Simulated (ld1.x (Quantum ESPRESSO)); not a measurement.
Building the ultrasoft potential for Tl (LDA (PZ), scalar-relativistic).

| Quantity | Value |
| --- | --- |
| Element | Tl |
| Generator | ld1.x (Quantum ESPRESSO) 7.5 |
| Type | ultrasoft |
| Functional | LDA (PZ) |
| Relativity | scalar-relativistic |
| Frozen core | [Kr] 4d10 4f14 5s2 |
| Valence charge | 19 |
| Reference configuration | 5p6 5d10 6s2 6p1 |
| Partial waves | 6s (bound): rcut 2.00, rcutus 2.30 bohr; 6s channel at 0.6 Ry: rcut 2.00, rcutus 2.30 bohr; 5p (bound): rcut 1.55, rcutus 1.75 bohr; 6p (bound): rcut 1.55, rcutus 1.75 bohr; 5d (bound): rcut 1.85, rcutus 2.10 bohr; 5d channel at 0.35 Ry: rcut 1.85, rcutus 2.10 bohr |
| Local potential | all-electron potential smoothed inside 1.70 bohr (lloc = -1) |
| Core correction | Bessel-smoothed model core inside 1.70 bohr |
| Augmentation charge | built from norm-conserving waves at rcut, not smoothed further |

All-electron outer shells of the reference configuration (LDA (PZ), scalar-relativistic, ld1.x):

```json
{"shell": "5s", "level (eV)": "-131.30", "outermost node (bohr)": "0.46", "outermost maximum (bohr)": "0.80"}
{"shell": "4f", "level (eV)": "-114.41", "outermost node (bohr)": "–", "outermost maximum (bohr)": "0.36"}
{"shell": "5p", "level (eV)": "-76.26", "outermost node (bohr)": "0.50", "outermost maximum (bohr)": "0.90"}
{"shell": "5d", "level (eV)": "-15.62", "outermost node (bohr)": "0.53", "outermost maximum (bohr)": "1.11"}
{"shell": "6s", "level (eV)": "-9.83", "outermost node (bohr)": "1.04", "outermost maximum (bohr)": "2.08"}
{"shell": "6p", "level (eV)": "-2.58", "outermost node (bohr)": "1.23", "outermost maximum (bohr)": "2.91"}
```

(1) What does a ghost test show?

(2) Is the overlap operator S = 1 + Σ q|β⟩⟨β| positive definite (Bessel basis up to 400 Ry)?

Results:

(1) Ghost state, extra bound levels that the all-electron valence spectrum of the same l lacks: s at -61.4 eV (p, d not tested). A true bound ghost makes a file unfit for plane-wave use. The logarithmic derivative shows an extra or strongly shifted pseudo pole above the reference energy (p near 1.16 Ry, d near -0.26 Ry).

(2) No: its lowest eigenvalue is -78.107, in the p channel, so the generalised eigenproblem breaks down once the basis is large enough.

Its largest configuration-test error is -128 meV (5p6 5d10 6s1 6p0). Test run stopped at test 3 of 9 (negative rho).

Its overlap operator is not positive definite in a basis up to 400 Ry (lowest eigenvalue p -78.11, d -0.02), so the file is unfit for use: the generalised eigenproblem breaks down once the basis is large enough, and its test numbers describe a broken file.

Timing: the run behind this took 3.2 s of wall time on one thread (processor not recorded).
